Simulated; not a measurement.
A relaxation, step by step

C$_{4}$H$_{9}$GaO$_{2}$, closed shell, PBE0-D4/def2-TZVP. Settings:

```yaml
hamiltonian: {xc: pbe0, dispersion: d4}
relax: {f_tol: 0.005, max_steps: 200}
```

Start, a step off a saddle point along its unstable mode:

Ga1  (-0.325, -0.020, -0.180)
C2  (1.330, -0.864, 0.443)
C3  (-0.284, 0.424, -2.120)
C4  (-1.912, -0.533, 0.906)
O5  (0.220, 1.936, 0.733)
C6  (1.236, 1.564, 1.156)
O7  (2.303, 1.431, 1.682)
H8  (2.313, -0.542, 0.021)
H9  (1.032, -1.822, -0.018)
H10  (1.504, -1.016, 1.535)
H11  (-1.032, 1.146, -2.446)
H12  (0.705, 0.796, -2.391)
H13  (-0.451, -0.498, -2.688)
H14  (-2.232, -1.535, 0.598)
H15  (-1.633, -0.593, 1.959)
H16  (-2.773, 0.127, 0.809)
(Å)

```json
{"step": "1", "energy less the last (meV)": "644.0", "largest force component (eV/Å)": "4.980"}
{"step": "2", "energy less the last (meV)": "300.4", "largest force component (eV/Å)": "1.324"}
{"step": "3", "energy less the last (meV)": "161.3", "largest force component (eV/Å)": "1.671"}
{"step": "4", "energy less the last (meV)": "62.6", "largest force component (eV/Å)": "1.517"}
{"step": "5", "energy less the last (meV)": "18.4", "largest force component (eV/Å)": "0.937"}
{"step": "6", "energy less the last (meV)": "9.1", "largest force component (eV/Å)": "0.706"}
{"step": "7", "energy less the last (meV)": "1.2", "largest force component (eV/Å)": "0.104"}
{"step": "8", "energy less the last (meV)": "0.7", "largest force component (eV/Å)": "0.124"}
{"step": "9", "energy less the last (meV)": "0.3", "largest force component (eV/Å)": "0.014"}
{"step": "10", "energy less the last (meV)": "0.2", "largest force component (eV/Å)": "0.013"}
{"step": "11", "energy less the last (meV)": "0.2", "largest force component (eV/Å)": "0.040"}
{"step": "12", "energy less the last (meV)": "0.1", "largest force component (eV/Å)": "0.015"}
{"step": "13", "energy less the last (meV)": "0.1", "largest force component (eV/Å)": "0.010"}
{"step": "14", "energy less the last (meV)": "0.0", "largest force component (eV/Å)": "0.005"}
{"step": "15", "energy less the last (meV)": "0.0", "largest force component (eV/Å)": "0.006"}
{"step": "16", "energy less the last (meV)": "0.0", "largest force component (eV/Å)": "0.006"}
{"step": "17", "energy less the last (meV)": "0.0", "largest force component (eV/Å)": "0.003"}
```

Step 13, positions (Å) and forces (eV/Å):

```json
{"atom": "Ga1", "x": "-0.312", "y": "-0.373", "z": "-0.285", "Fx": "0.000", "Fy": "-0.010", "Fz": "-0.004"}
{"atom": "C2", "x": "1.383", "y": "-1.165", "z": "0.375", "Fx": "0.001", "Fy": "0.001", "Fz": "0.002"}
{"atom": "C3", "x": "-0.391", "y": "0.369", "z": "-2.115", "Fx": "-0.001", "Fy": "0.003", "Fz": "-0.003"}
{"atom": "C4", "x": "-1.955", "y": "-0.552", "z": "0.797", "Fx": "-0.002", "Fy": "0.001", "Fz": "0.002"}
{"atom": "O5", "x": "0.402", "y": "1.933", "z": "0.827", "Fx": "0.010", "Fy": "-0.002", "Fz": "0.005"}
{"atom": "C6", "x": "1.411", "y": "2.018", "z": "1.395", "Fx": "0.000", "Fy": "0.003", "Fz": "0.001"}
{"atom": "O7", "x": "2.411", "y": "2.112", "z": "1.961", "Fx": "-0.010", "Fy": "-0.002", "Fz": "-0.006"}
{"atom": "H8", "x": "2.266", "y": "-0.677", "z": "-0.045", "Fx": "0.001", "Fy": "0.000", "Fz": "0.000"}
{"atom": "H9", "x": "1.429", "y": "-2.216", "z": "0.070", "Fx": "-0.002", "Fy": "0.003", "Fz": "0.000"}
{"atom": "H10", "x": "1.456", "y": "-1.151", "z": "1.465", "Fx": "0.001", "Fy": "0.000", "Fz": "0.001"}
{"atom": "H11", "x": "-1.136", "y": "1.163", "z": "-2.194", "Fx": "0.001", "Fy": "0.000", "Fz": "-0.001"}
{"atom": "H12", "x": "0.576", "y": "0.760", "z": "-2.440", "Fx": "-0.001", "Fy": "0.000", "Fz": "0.001"}
{"atom": "H13", "x": "-0.678", "y": "-0.418", "z": "-2.821", "Fx": "0.000", "Fy": "0.001", "Fz": "0.004"}
{"atom": "H14", "x": "-2.480", "y": "-1.473", "z": "0.524", "Fx": "0.003", "Fy": "0.003", "Fz": "-0.001"}
{"atom": "H15", "x": "-1.738", "y": "-0.606", "z": "1.866", "Fx": "0.000", "Fy": "0.000", "Fz": "-0.001"}
{"atom": "H16", "x": "-2.644", "y": "0.277", "z": "0.621", "Fx": "0.000", "Fy": "0.000", "Fz": "0.001"}
```

Last step (17):

```
atom    x (Å)    y (Å)    z (Å)
 Ga1  -0.3091  -0.3778  -0.2853
  C2   1.3874  -1.1624   0.3780
  C3  -0.3910   0.3636  -2.1151
  C4  -1.9542  -0.5554   0.7948
  O5   0.3990   1.9313   0.8244
  C6   1.4060   2.0236   1.3947
  O7   2.4035   2.1249   1.9627
  H8   2.2694  -0.6707  -0.0404
  H9   1.4387  -2.2130   0.0735
 H10   1.4588  -1.1476   1.4686
 H11  -1.1111   1.1821  -2.1827
 H12   0.5817   0.7232  -2.4571
 H13  -0.7173  -0.4133  -2.8145
 H14  -2.4978  -1.4573   0.4950
 H15  -1.7383  -0.6435   1.8617
 H16  -2.6258   0.2923   0.6419
```

The run took 66 s on 4 CPU threads of an AMD EPYC 7R13 and a share of one NVIDIA H100 (shared host), with 0.95 GiB of host memory at its peak.
